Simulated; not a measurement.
Reactions of C$_{2}$H$_{6}$ClFGe, SMILES `F[CH]([GeH3])CCl`.

Computed with an electronic-structure code on PBE0-D4/def2-TZVP structures; ΔE is electronic, products minus reactants. CCSD(T)/CBS is the MP2 limit (def2-TZVPP, def2-QZVPP) plus CCSD(T) − MP2 in def2-TZVPP, frozen cores. This one scheme is used for every species. For Ge outer-core shells are correlated without core-valence functions, which leaves a few kJ/mol of doubt a bond. Scalar relativity is left out up to krypton. One conformer a species, not always the lowest.

```json
{"reaction": "`F[CH]([GeH3])CCl` + CH₃OH → `COC(F)CCl` + GeH₄", "CCSD(T)/CBS(def2) (kJ/mol)": "-5"}
{"reaction": "`F[CH]([GeH3])CCl` + `CO[SiH](C)Cl` → `C[SiH](Cl)[GeH3]` + `COC(F)CCl`", "CCSD(T)/CBS(def2) (kJ/mol)": "?"}
{"reaction": "`F[CH]([GeH3])CCl` + `NC(=O)S` → `O=C(S)[NH][GeH3]` + `FCCCl`", "CCSD(T)/CBS(def2) (kJ/mol)": "-57"}
{"reaction": "`F[CH]([GeH3])CCl` + `C=C([SiH3])[SiH3]` → `C=[C]([SiH3])[GeH3]` + `FC([SiH3])CCl`", "CCSD(T)/CBS(def2) (kJ/mol)": "?"}
{"reaction": "`F[CH]([GeH3])CCl` + `[OH][GeH3]` → `[GeH3][O][GeH3]` + `FCCCl`", "CCSD(T)/CBS(def2) (kJ/mol)": "-61"}
{"reaction": "`F[CH]([GeH3])CCl` → `Cl[CH2][GeH3]` + `[CH]F`", "CCSD(T)/CBS(def2) (kJ/mol)": "365"}
{"reaction": "`F[CH]([GeH3])CCl` + `CSSC` → `CS[S][GeH3]` + `CC(F)CCl`", "CCSD(T)/CBS(def2) (kJ/mol)": "-95"}
{"reaction": "`F[CH]([GeH3])CCl` → `FCCCl` + `[GeH2]`", "CCSD(T)/CBS(def2) (kJ/mol)": "140"}
{"reaction": "`F[CH]([GeH3])CCl` + `O[SiH](F)S` → `O[SiH](F)[S][GeH3]` + `FCCCl`", "CCSD(T)/CBS(def2) (kJ/mol)": "-80"}
{"reaction": "`F[CH]([GeH3])CCl` + `BS` → `BS[CH](F)[GeH3]` + `CCl`", "CCSD(T)/CBS(def2) (kJ/mol)": "?"}
```

Q: Fill in the missing values. (Estimate.)

A: The calculation gave: `F[CH]([GeH3])CCl` + `CO[SiH](C)Cl` → `C[SiH](Cl)[GeH3]` + `COC(F)CCl`: +90.3 kJ/mol; `F[CH]([GeH3])CCl` + `C=C([SiH3])[SiH3]` → `C=[C]([SiH3])[GeH3]` + `FC([SiH3])CCl`: +5.4 kJ/mol; `F[CH]([GeH3])CCl` + `BS` → `BS[CH](F)[GeH3]` + `CCl`: +15.1 kJ/mol.

Largest T1 diagnostic: 0.018, for `[CH]F`.

Wall times of runs on species here (3 to 12 atoms): PBE0-D4/def2-TZVPP single point (25 runs), 0.4 to 9.5 s each on 2 to 4 threads; CCSD(T)/def2-QZVPP single point (8 runs), 6.5 to 87 s each on 2 to 4 threads, plus one NVIDIA H100 GPU for one of the runs; MP2/def2-QZVPP single point (17 runs), 4.8 to 77 s each on 2 to 4 threads, plus one NVIDIA H100 GPU for one of the runs; PBE0-D4/def2-TZVP vibrational analysis (17 runs), 3 s to 9.3 min each on 2 to 4 threads. They ran on various AMD EPYC, Arm Neoverse and Intel Xeon processors (where recorded). Some hosts and some GPUs were shared, and the program was a development build.
